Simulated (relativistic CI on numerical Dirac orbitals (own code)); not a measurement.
**Ds⁷⁺: q coefficients and field-shift factors**

These numbers are calculated, not measured: Dirac-Coulomb-Breit CI, separate exchange-only KLI orbitals for each configuration, derivatives by finite differences, unscaled Slater integrals, QED left out (own radial code, finite nucleus).

Configuration list (outside the closed core [Xe] 4f14 5d10 5f14 6s2): 6p6 6d3, 6p6 6d2 7s, 6p6 6d2 6f, 6p6 6d 7s 7p, 6p6 6d2 7p, 6p5 6d4, 6p6 6d 7s2, 6p6 6f 7s2, 6p6 7s2 7p, 6p6 6d 6f2, 6p6 6f2 7s, 6p6 6f3, 6p6 6f2 7p. Double excitations out of closed p, d and f shells are left out; levels of such configurations are missing from the list, as are those of other unlisted configurations, and high levels can miss mixing partners.

With x = (α/α₀)² − 1 an excitation energy changes as ω = ω₀ + qx; K = 2q/ω₀ is the relative enhancement. Terms are leading LS components, so labels can repeat. The field-shift factor is F = δν/δ⟨r²⟩ for the transition from the lowest level.

Lowest level 6p6 6d3 4F_3/2.

```tsv
Level	ω₀ (cm⁻¹)	q (cm⁻¹)	F (GHz/fm²)
6p6 6d3 4F_5/2	20004.1	21270	21
6p6 6d3 4P_3/2	26376.5	15470	47.3
6p6 6d3 4F_7/2	28848.0	22950	29.5
6p6 6d3 4P_1/2	30401.0	14430	61.7
6p6 6d3 2G_9/2	31353.5	20930	26.8
6p6 6d3 4P_5/2	48162.4	25660	51.6
6p6 6d3 2G_7/2	50031.5	38110	62
6p6 6d3 4F_9/2	53667.5	41970	53.9
6p6 6d3 4P_3/2	56795.6	33450	102
6p6 6d3 2P_1/2	57194.3	28310	142
6p6 6d3 2H_11/2	64132.5	41590	55.4
6p6 6d3 2D_5/2	65467.8	31800	94.3
6p6 6d3 2F_5/2	66873.7	19810	183
6p6 6d3 2F_7/2	71218.2	31480	114
6p6 6d3 2P_3/2	79681.3	32000	207
6p6 6d3 2G_9/2	81777.3	57460	117
6p6 6d2 7s 4F_3/2	87043.7	-196500	1450
6p6 6d2 7s 4F_5/2	93972.8	-183700	1390
6p6 6d3 2D_3/2	98616.9	41140	136
6p6 6d3 2D_5/2	104316.6	37110	218
6p6 6d2 7s 4P_1/2	109546.6	-197700	1490
6p6 6d2 7s 4F_7/2	113027.2	-182800	1530
6p6 6d2 7s 4P_5/2	120185.7	-177800	1470
```

At this charge configurations can still be misplaced by up to about 7 % of their energy. Terms inside the open d or f shell come out 10 to 20 % too wide with unscaled integrals. Levels and lines within the n = 5 or 6 shells can be off by up to 10 % or somewhat more, and those that change n by about 2 %, since core polarisation is missing.

Problem. Which transition from the lowest level has the largest |K|?

Solution. 6p6 6d2 7s 4F_3/2 at 87043.7 cm⁻¹, K = -4.52.
